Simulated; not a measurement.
Consider the substitution at a C–B bond: `C=CB(C)Cl` + `NCS` → `CSCN` + `C=CBCl`.

Program: an electronic-structure code. Geometries: PBE0-D4/def2-TZVP. ΔE: electronic, gas phase. CCSD(T)/CBS adds triple-zeta CCSD(T) − MP2 to the extrapolated MP2 energy (def2 sets, frozen cores). DFT in def2-TZVPP. One conformer a species, not always the lowest.

`C=CB(C)Cl`:

Cartesian coordinates in Å:
```
C -1.984 -0.640 -0.417
C -0.652 -0.578 -0.470
B 0.216 0.382 0.377
C 1.769 0.441 0.278
Cl -0.588 1.509 1.482
H -2.547 0.007 0.248
H -2.557 -1.333 -1.026
H -0.140 -1.254 -1.153
H 2.205 -0.477 -0.121
H 2.028 1.246 -0.424
H 2.250 0.696 1.224
```

`NCS`:

```xyz
8

N     0.733   -0.269    0.828
C    -0.191    0.468   -0.002
S     0.122    0.241   -1.770
H     0.574   -0.060    1.807
H     0.618   -1.267    0.701
H    -0.041    1.536    0.171
H    -1.253    0.257    0.170
H    -0.563   -0.906   -1.905
```

`CSCN`:

Z-matrix (Å, degrees):
```
C
S 1 1.796
H 1 1.092 2 111.7
H 1 1.092 2 111.2 3 123.1
H 1 1.090 2 107.2 3 -118.3
C 2 1.826 1 99.8 3 -63.0
N 6 1.434 2 118.1 1 66.8
H 6 1.093 2 108.1 1 -57.6
H 6 1.092 2 103.9 1 -171.5
H 7 1.011 6 111.6 2 -67.4
H 7 1.012 6 111.0 2 52.9
```

`C=CBCl`:

Cartesian coordinates in Å:
```
C -0.323 0.949 -0.827
C 0.138 -0.249 -0.455
B 0.175 -0.625 1.029
Cl 0.772 -2.186 1.548
H -0.674 1.665 -0.089
H -0.370 1.263 -1.866
H 0.481 -0.942 -1.220
H -0.198 0.125 1.879
```

```json
{"species": "`C=CB(C)Cl`", "PBE-QIDH energy (Eh)": "-602.63749"}
{"species": "`NCS`", "PBE-QIDH energy (Eh)": "-493.74772"}
{"species": "`CSCN`", "PBE-QIDH energy (Eh)": "-533.02565"}
{"species": "`C=CBCl`", "PBE-QIDH energy (Eh)": "-563.34458"}
```

Task: Work out ΔE.

Result: ΔE = (-533.02565) + (-563.34458) − (-602.63749) − (-493.74772) = 0.01498 Eh = +39.3 kJ/mol. CCSD(T)/CBS gives +39.5 kJ/mol.

Largest T1 diagnostic among the species: 0.012.

At CCSD(T), def2-SVP lies +4.2 kJ/mol from the extrapolated value and def2-TZVPP −0.1 kJ/mol. From BLYP to BHLYP (50 % exact exchange), in def2-TZVPP and without D4, ΔE moves by +6.4 kJ/mol.

Wall-clock times of runs on species here (8 to 11 atoms): PBE0-D4/def2-TZVPP single point (4 runs), 1.8 to 4 s each; CCSD(T)/def2-SVP single point (4 runs), 1.1 to 5.5 s each; PBE0-D4/def2-TZVP relaxation (4 runs), 14 to 82 s each; CCSD(T)/def2-TZVPP single point (4 runs), 24 s to 7.8 min each; PBE0-D4/def2-TZVP vibrational analysis (4 runs), 53 s to 3.2 min each. They ran on 2 to 4 threads of Arm Neoverse V1 or Arm Neoverse V2 (where recorded). Some hosts were shared, so the times are rough. The program was a development build.
